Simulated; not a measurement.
```yaml
crystal:
  periodic: [false, false, false]
  atoms:
    - {symbol: C, position_ang: [0.902023, -0.752776, 2.376954]}
    - {symbol: C, position_ang: [-0.493266, -1.084229, 2.365174]}
    - {symbol: C, position_ang: [-1.237724, 0.139915, 2.337902]}
    - {symbol: C, position_ang: [-0.304486, 1.227248, 2.328045]}
    - {symbol: C, position_ang: [1.018566, 0.674343, 2.354018]}
    - {symbol: C, position_ang: [-1.253277, 2.633179, -1.202969]}
    - {symbol: C, position_ang: [-0.607633, 1.280967, -1.183104]}
    - {symbol: C, position_ang: [0.813027, 1.144823, -1.166607]}
    - {symbol: C, position_ang: [1.447781, -0.132947, -1.144269]}
    - {symbol: C, position_ang: [2.941172, -0.252663, -1.117961]}
    - {symbol: C, position_ang: [0.619809, -1.295185, -1.124863]}
    - {symbol: C, position_ang: [-0.804506, -1.206734, -1.141713]}
    - {symbol: C, position_ang: [-1.654896, -2.440417, -1.119203]}
    - {symbol: C, position_ang: [-1.397246, 0.091833, -1.162922]}
    - {symbol: Ru, position_ang: [-0.003543, 0.009804, 0.538979]}
    - {symbol: H, position_ang: [1.729048, -1.463457, 2.402903]}
    - {symbol: H, position_ang: [-0.913703, -2.090544, 2.382517]}
    - {symbol: H, position_ang: [-2.324819, 0.228484, 2.327541]}
    - {symbol: H, position_ang: [-0.556074, 2.288445, 2.311959]}
    - {symbol: H, position_ang: [1.950067, 1.241778, 2.359310]}
    - {symbol: H, position_ang: [-2.227174, 2.622784, -0.693956]}
    - {symbol: H, position_ang: [-0.613306, 3.393411, -0.734114]}
    - {symbol: H, position_ang: [-1.426698, 2.941337, -2.247625]}
    - {symbol: H, position_ang: [1.431866, 2.045683, -1.116041]}
    - {symbol: H, position_ang: [3.264248, -1.148620, -0.569765]}
    - {symbol: H, position_ang: [3.409640, 0.631542, -0.664133]}
    - {symbol: H, position_ang: [3.320445, -0.339249, -2.150026]}
    - {symbol: H, position_ang: [1.089596, -2.279848, -1.041896]}
    - {symbol: H, position_ang: [-1.141272, -3.276115, -0.624109]}
    - {symbol: H, position_ang: [-2.613859, -2.260332, -0.613615]}
    - {symbol: H, position_ang: [-1.877097, -2.751298, -2.153769]}
    - {symbol: H, position_ang: [-2.486719, 0.178858, -1.112654]}
basis:
  gaussian: {orbitals: def2-mTZVPP, nuclear_model: gaussian}
total_charge: 1
hamiltonian: {xc: {name: B3LYP5}}
scf: {lower_state_search: off}
output: {forces: true}
```

```sh
$ dft run in.yaml --threads 2 --pin off --events-out ev --progress --plain --max-ram 22528MiB --backend cuda --devices 0, --max-vram 18GiB
```

Shortened log:

```
Functional definition: B3LYP5
3645 factors; integrals over basis functions are off by at most 1.3e-3 eV
mean field evaluation 1: about -17334.6494 eV, gradient 1.2e2 eV
mean field evaluation 2: about -17258.5094 eV, gradient 2.3e2 eV
mean field evaluation 4: about -17367.0349 eV, gradient 1.3e1 eV
mean field evaluation 8: about -17367.3118 eV, gradient 1.1e0 eV
mean field evaluation 16: about -17368.0560 eV, gradient 2.4e-3 eV
mean field -17368.05599016 eV, -638.2642851471 hartree, gradient 1.4e-6 eV, S^2 0.000000; 0 other end points of the search recorded, 0 dependent functions left out
reference -17368.05639000 eV, -638.2642998409 hartree; 58, 58 occupied and 326, 326 virtual orbitals, 3645 factors
Total energy: -17368.05639000 eV, -638.2642998409 hartree
Atom 0 at     0.902023    -0.752776     2.376954 Å, force     0.144104    -0.119326     0.256924 eV/Å
Atom 1 at    -0.493266    -1.084229     2.365174 Å, force    -0.077752    -0.170607     0.255461 eV/Å
Atom 2 at    -1.237724     0.139915     2.337902 Å, force    -0.197020     0.020181     0.256980 eV/Å
Atom 3 at    -0.304486     1.227248     2.328045 Å, force    -0.047594     0.187837     0.248475 eV/Å
Atom 4 at     1.018566     0.674343     2.354018 Å, force     0.162796     0.103114     0.252732 eV/Å
Atom 5 at    -1.253277     2.633179    -1.202969 Å, force    -0.152373     0.313825    -0.081391 eV/Å
Atom 6 at    -0.607633     1.280967    -1.183104 Å, force     0.112774    -0.230342    -0.200249 eV/Å
Atom 7 at     0.813027     1.144823    -1.166607 Å, force     0.090515     0.122481    -0.215336 eV/Å
Atom 8 at     1.447781    -0.132947    -1.144269 Å, force    -0.251109     0.015235    -0.207099 eV/Å
Atom 9 at     2.941172    -0.252663    -1.117961 Å, force     0.350293    -0.033842    -0.069335 eV/Å
Atom 10 at     0.619809    -1.295185    -1.124863 Å, force     0.069360    -0.142606    -0.210105 eV/Å
Atom 11 at    -0.804506    -1.206734    -1.141713 Å, force     0.147415     0.204101    -0.208076 eV/Å
Atom 12 at    -1.654896    -2.440417    -1.119203 Å, force    -0.199784    -0.288439    -0.071113 eV/Å
Atom 13 at    -1.397246     0.091833    -1.162922 Å, force    -0.154476     0.008408    -0.214826 eV/Å
Atom 14 at    -0.003543     0.009804     0.538979 Å, force     0.000489     0.005595     0.190727 eV/Å
Atom 15 at     1.729048    -1.463457     2.402903 Å, force    -0.306352     0.262778     0.003967 eV/Å
Atom 16 at    -0.913703    -2.090544     2.382517 Å, force     0.156111     0.373056     0.006501 eV/Å
Atom 17 at    -2.324819     0.228484     2.327541 Å, force     0.400845    -0.032155     0.018464 eV/Å
Atom 18 at    -0.556074     2.288445     2.311959 Å, force     0.093750    -0.392613     0.019105 eV/Å
Atom 19 at     1.950067     1.241778     2.359310 Å, force    -0.344852    -0.208769     0.010940 eV/Å
Atom 20 at    -2.227174     2.622784    -0.693956 Å, force     0.239308     0.021602    -0.121402 eV/Å
Atom 21 at    -0.613306     3.393411    -0.734114 Å, force    -0.171071    -0.175608    -0.109747 eV/Å
Atom 22 at    -1.426698     2.941337    -2.247625 Å, force     0.034926    -0.057874     0.250184 eV/Å
Atom 23 at     1.431866     2.045683    -1.116041 Å, force    -0.210185    -0.307260    -0.025128 eV/Å
Atom 24 at     3.264248    -1.148620    -0.569765 Å, force    -0.060908     0.225822    -0.132763 eV/Å
Atom 25 at     3.409640     0.631542    -0.664133 Å, force    -0.100125    -0.226062    -0.104669 eV/Å
Atom 26 at     3.320445    -0.339249    -2.150026 Å, force    -0.074154     0.024454     0.249433 eV/Å
Atom 27 at     1.089596    -2.279848    -1.041896 Å, force    -0.160226     0.334328    -0.036675 eV/Å
Atom 28 at    -1.141272    -3.276115    -0.624109 Å, force    -0.141978     0.196115    -0.115612 eV/Å
Atom 29 at    -2.613859    -2.260332    -0.613615 Å, force     0.232372    -0.063131    -0.119549 eV/Å
Atom 30 at    -1.877097    -2.751298    -2.153769 Å, force     0.044302     0.059575     0.248346 eV/Å
Atom 31 at    -2.486719     0.178858    -1.112654 Å, force     0.370599    -0.029873    -0.025165 eV/Å
Dipole moment:     0.001766    -0.003273    -0.140166 e Å
Checks for a lower state left out: stability, starts, cluster_reference, orbital_swaps, neighbouring_geometries, increment
```

It took 5 s on 2 threads of AMD EPYC 7R13 on a shared host and a share (18 GiB) of an NVIDIA H100 80GB HBM3, peak host memory 1.1 GiB.

In the def2 sets Ru takes a core potential; there is no spin–orbit coupling.

The dipole of an ion depends on the origin.
